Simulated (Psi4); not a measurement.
Here is a job for Psi4.
```
memory 2 GB

molecule mol {
-1 1
C     0.003763    0.162179   -1.249589
Cl   -0.001562    0.000183    0.619069
H     0.884064   -0.491403   -1.511094
H    -0.880087   -0.484781   -1.515547
}

set {
  basis def2-sv(p)
  reference rks
}

energy('pbe')
print_variables()
```

### Question
What does this run give for the number of basis functions, total energy, nuclear repulsion energy?

### Answer

```yaml
number_of_basis_functions: 36
total_energy: -499.0075 Eh
nuclear_repulsion_energy: 42.3385 Eh
```

A gas-phase anion may not be bound at this level; its values then depend on the basis.
